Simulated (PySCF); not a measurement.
**Highest orbital energy against ionisation energy along the 6p block**

Calculated with PySCF 2.14, no spin-orbit coupling. Each cell gives −ε(HOMO) / ΔSCF in eV; NIST values include spin-orbit coupling, (s) semi-empirical, (t) theoretical.

```json
{"species": "Tl (aug-cc-pVTZ-PP with one added diffuse shell each of d, f type with ECP60MDF, ECP)", "UHF": "5.234 / 5.007", "LDA": "2.754 / 5.581", "PBE": "2.686 / 5.422", "PBE0": "3.427 / 5.438", "r2SCAN": "2.898 / 5.499", "NIST (lowest levels)": "6.108"}
{"species": "Pb (aug-cc-pVTZ-PP with one added diffuse shell each of d, f type with ECP60MDF, ECP)", "UHF": "6.935 / 6.567", "LDA": "4.000 / 7.163", "PBE": "3.915 / 6.980", "PBE0": "4.791 / 7.017", "r2SCAN": "4.190 / 7.095", "NIST (lowest levels)": "7.417"}
{"species": "Bi (aug-cc-pVTZ-PP with one added diffuse shell each of d, f type with ECP60MDF, ECP)", "UHF": "8.682 / 8.219", "LDA": "5.280 / 8.761", "PBE": "5.194 / 8.576", "PBE0": "6.204 / 8.648", "r2SCAN": "5.554 / 8.767", "NIST (lowest levels)": "7.286"}
{"species": "Po (aug-cc-pVTZ-PP with one added diffuse shell each of d, f type with ECP60MDF, ECP)", "UHF": "7.954 / 7.266", "LDA": "5.141 / 8.602", "PBE": "4.976 / 8.303", "PBE0": "5.927 / 8.284", "r2SCAN": "5.172 / 8.249", "NIST (lowest levels)": "8.418"}
{"species": "At (aug-cc-pVTZ-PP with one added diffuse shell each of d, f type with ECP60MDF, ECP)", "UHF": "9.770 / 8.985", "LDA": "6.512 / 10.259", "PBE": "6.341 / 9.953", "PBE0": "7.417 / 9.966", "r2SCAN": "6.589 / 9.930", "NIST (lowest levels)": "9.318"}
{"species": "Rn (aug-cc-pVTZ-PP with one added diffuse shell each of d, f type with ECP60MDF, ECP)", "UHF": "11.632 / 10.768", "LDA": "7.903 / 11.923", "PBE": "7.737 / 11.621", "PBE0": "8.942 / 11.678", "r2SCAN": "8.070 / 11.679", "NIST (lowest levels)": "10.748"}
```

How far is −ε(HOMO) from ΔSCF on average for each method, and why?

UHF 0.57 eV; LDA -3.45 eV; PBE -3.33 eV; PBE0 -2.39 eV; r2SCAN -3.12 eV. Hartree-Fock orbital energies lack relaxation and so exceed the ΔSCF value; semilocal functionals have convex E(N) from self-interaction, so their HOMO lies far too high; exact exchange moves hybrids part of the way back.
